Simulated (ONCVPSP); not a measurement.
**Building the ONCV potential for Fr (Z = 87) (PBEsol, scalar-relativistic).**

ONCVPSP 4.0.1 was run on this input:

```
# ATOM AND REFERENCE CONFIGURATION
# atsym  z   nc   nv     iexc    psfile
  Fr 87.00   15    1  -116133      upf
#
#   n    l    f
    1    0    2.00
    2    0    2.00
    2    1    6.00
    3    0    2.00
    3    1    6.00
    3    2   10.00
    4    0    2.00
    4    1    6.00
    4    2   10.00
    4    3   14.00
    5    0    2.00
    5    1    6.00
    5    2   10.00
    6    0    2.00
    6    1    6.00
    7    0    1.00
#
# PSEUDOPOTENTIAL AND OPTIMIZATION
# lmax
    2
#
#   l,   rc,      ep,       ncon, nbas, qcut
    0    3.85    0.00    4    7    1.60
    1    3.55    0.11    5    8    2.60
    2    3.55    0.25    3    8    2.80
#
# LOCAL POTENTIAL
# lloc, lpopt,  rc(5),   dvloc0
    1    5    3.55    0.00
#
# VANDERBILT-KLEINMAN-BYLANDER PROJECTORs
# l, nproj, debl
    0    2    1.00
    1    0    2.40
    2    2    0.40
#
# MODEL CORE CHARGE
# icmod, fcfact, rcfact
    0    0.00    0.00
#
# LOG DERIVATIVE ANALYSIS
# epsh1, epsh2, depsh
   -2.00    5.00    0.02
#
# OUTPUT GRID
# rlmax, drl
    6.00    0.01
#
# TEST CONFIGURATIONS
# ncnf
    2
# nvcnf
#   n    l    f
    1
    7    0    0.50
#
    2
    7    0    0.00
    7    1    1.00
#
```

Command:

```bash
oncvpsp.x < Fr.dat > Fr.out
```

Resulting log (shortened: citation, most of the input echo, consistency checks and plot data are left out):

```
[... start of the log left out ...]

    Energy error per electron        Cutoff
         Ha          eV             Ha
         0.01000     0.27211        0.39
         0.00100     0.02721        0.91
         0.00010     0.00272        1.93
         0.00001     0.00027        7.03

Calculating optimized projector #   2

 for l=   0

    Fraction of norm inside rc  0.191178
    Optimizing pswf for qcut=   1.59 a_B^-1,  ecut=   1.27 Ha
    Residual kinetic energy error=  1.03D-01 Ha

    Energy error per electron        Cutoff
         Ha          eV             Ha
         0.01000     0.27211        2.58
         0.00100     0.02721        9.11
         0.00010     0.00272       11.75
         0.00001     0.00027       15.99

   Wellstate for l =  1  n =  7
     eigenvalue =   0.1100
     asymptotic potential =   0.6100
     half-point radius =  7.1902

Calculating optimized projector #   1

 for l=   1

    Fraction of norm inside rc  0.144375
    Optimizing pswf for qcut=   2.60 a_B^-1,  ecut=   3.37 Ha

optimize: ERROR ps0norm > uunorm, code will stop
```

The run stopped because the continuity conditions at rc already need more norm inside rc than the all-electron wave has, so norm conservation cannot be met.

The run took about 0.92 s on one core of a shared server CPU.
